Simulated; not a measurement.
Values are calculated unless marked as measured or tabulated.
Lr4+, configuration [Rn] 5f13. Level of theory: Dirac Kohn-Sham, LDA (Slater exchange, Perdew-Wang correlation), spin-unpolarised, spherical densities, finite nucleus; open shells are shared between the two j in proportion to 2j + 1; Fermi nuclear charge, rms radius 5.95 fm (estimated from 0.836 A^(1/3) + 0.57 fm) (a radial shooting solver on a logarithmic mesh with Libxc functionals).

Normalised radial functions P(r) = r R(r) (large component), r in bohr:

```
   r/bohr * 5f7/2 (the largest magnitude, 1.1, reaches the edge; | marks zero)
0.0004863                             *
0.0006486                             *
0.0008721                             *
 0.001163                             *
 0.001564                             *
 0.002086                             *
 0.002804                             *
  0.00374                             *
 0.005029                             *
 0.006707                             *
 0.009017                             *
  0.01203                             *
  0.01617                             *
  0.02157                             *
    0.029                             *
  0.03867                             |*
  0.05199                             | *
  0.06935                             |  *
  0.09324                             |     *
   0.1244                             |         *
   0.1672                             |             *
    0.223                             |             *
   0.2974                             |      *
   0.3999                       *     |
   0.5333         *                   |
    0.717  *                          |
   0.9564    *                        |
    1.286           *                 |
    1.715                   *         |
    2.306                         *   |
    3.075                            *|
    4.135                             *
```

5f7/2: eigenvalue -53.700 eV, 1 radial node at r = 0.353 bohr, <r> = 0.968 bohr, 90 % of the charge inside 1.52 bohr.

Run time: the run behind this took 0.21 s of wall time on one thread (processor not recorded).
